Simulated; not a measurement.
An input meant for LaCp2(fmdMe) (C13H17LaN2) (charge 0, singlet; with a point charge).

```yaml
crystal:
  periodic: [false, false, false]
  atoms:
    - {symbol: La, position_ang: [-0.459154, -0.004137, 0.000140]}
    - {symbol: C, position_ang: [-0.453231, 0.170660, 2.848413]}
    - {symbol: C, position_ang: [-1.057326, -1.082831, 2.568653]}
    - {symbol: C, position_ang: [-2.323648, -0.838190, 1.969881]}
    - {symbol: C, position_ang: [-2.503428, 0.568804, 1.884547]}
    - {symbol: C, position_ang: [-1.346662, 1.191434, 2.426598]}
    - {symbol: H, position_ang: [0.520853, 0.323383, 3.317280]}
    - {symbol: H, position_ang: [-0.633400, -2.062971, 2.799078]}
    - {symbol: H, position_ang: [-3.050587, -1.595758, 1.667947]}
    - {symbol: H, position_ang: [-3.389554, 1.078712, 1.500134]}
    - {symbol: H, position_ang: [-1.185598, 2.267105, 2.532155]}
    - {symbol: C, position_ang: [-0.449280, -0.305105, -2.837221]}
    - {symbol: C, position_ang: [-0.915750, 1.017355, -2.620402]}
    - {symbol: C, position_ang: [-2.206022, 0.937950, -2.027458]}
    - {symbol: C, position_ang: [-2.538696, -0.435986, -1.883868]}
    - {symbol: C, position_ang: [-1.451665, -1.203688, -2.381890]}
    - {symbol: H, position_ang: [0.505749, -0.582857, -3.287503]}
    - {symbol: H, position_ang: [-0.385440, 1.934359, -2.886808]}
    - {symbol: H, position_ang: [-2.849378, 1.782432, -1.769153]}
    - {symbol: H, position_ang: [-3.477546, -0.829541, -1.488371]}
    - {symbol: H, position_ang: [-1.408757, -2.294190, -2.439548]}
    - {symbol: N, position_ang: [1.779158, 1.152465, 0.011175]}
    - {symbol: C, position_ang: [2.531516, 2.380016, 0.007904]}
    - {symbol: C, position_ang: [2.429628, -0.003171, 0.008980]}
    - {symbol: N, position_ang: [1.780342, -1.159472, 0.005689]}
    - {symbol: C, position_ang: [2.534057, -2.386212, 0.009930]}
    - {symbol: H, position_ang: [2.313209, 2.987864, -0.889465]}
    - {symbol: H, position_ang: [3.624455, 2.198658, 0.026269]}
    - {symbol: H, position_ang: [2.286065, 3.007177, 0.884344]}
    - {symbol: H, position_ang: [3.547678, -0.002603, 0.009408]}
    - {symbol: H, position_ang: [2.319621, -2.991705, 0.909880]}
    - {symbol: H, position_ang: [3.626736, -2.203800, -0.012959]}
    - {symbol: H, position_ang: [2.286057, -3.016177, -0.863739]}
basis:
  gaussian: {orbitals: def2-mTZVPP, fitting: {mean_field: def2-universal-jkfit}, point_charges: [{charge: 2.00, position_ang: [8.537, -0.465, 0.488]}]}
magnetization: {spin_polarized: true, initial_magnetization: 0}
hamiltonian: {xc: {name: CCSD(T)}}
output: {forces: true}
```

```sh
$ dft run in.yaml --threads 2 --pin off --events-out ev --progress --plain --max-ram 22528MiB --backend cuda --devices 0, --max-vram 18GiB
```

Output, abridged:

```
Error: YAML parse error: error: line 40 column 19: hamiltonian.xc: no functional is named "CCSD(T)"; the names, which are not case-sensitive, are SVWN5, SPW92, PBE, PBE0, PBEsol, revPBE, revPBE0, RPBE, rPW86-PBE, HSE06, wPBEh, LC-wPBE, HISS, HF, BLYP, B3LYP, B3LYP5, BHLYP, CAM-B3LYP, r2SCAN, r2SCANh, r2SCAN0, r2SCAN50, B97, wB97, wB97X, wB97X-V, B97M-V, wB97M-V, B2PLYP, B2GP-PLYP, PBE0-DH, PBE-QIDH
  --> <input>:40:19
   |
38 |   gaussian: {orbitals: def2-mTZVPP, fitting: {mean_field: def2-universal-jkfit}, po…
39 | magnetization: {spin_polarized: true, initial_magnetization: 0}
40 | hamiltonian: {xc: {name: CCSD(T)}}
   |                   ^ hamiltonian.xc: no functional is named "CCSD(T)"; the names, which are not case-sensitive, are SVWN5, SPW92, PBE, PBE0, PBEsol, revPBE, revPBE0, RPBE, rPW86-PBE, HSE06, wPBEh, LC-wPBE, HISS, HF, BLYP, B3LYP, B3LYP5, BHLYP, CAM-B3LYP, r2SCAN, r2SCANh, r2SCAN0, r2SCAN50, B97, wB97, wB97X, wB97X-V, B97M-V, wB97M-V, B2PLYP, B2GP-PLYP, PBE0-DH, PBE-QIDH
41 | output: {forces: true}
   |
```

(1) What is wrong with this run?

Answers

(1) The method's name isn't one that the program takes here. The input was rejected before any iteration.

The calculation behind this (33 atoms in its input) lasted 0.05 s of wall time on one NVIDIA H100 GPU, with 2 threads of AMD EPYC 7R13. The host and GPU were shared, and the program was a development build.
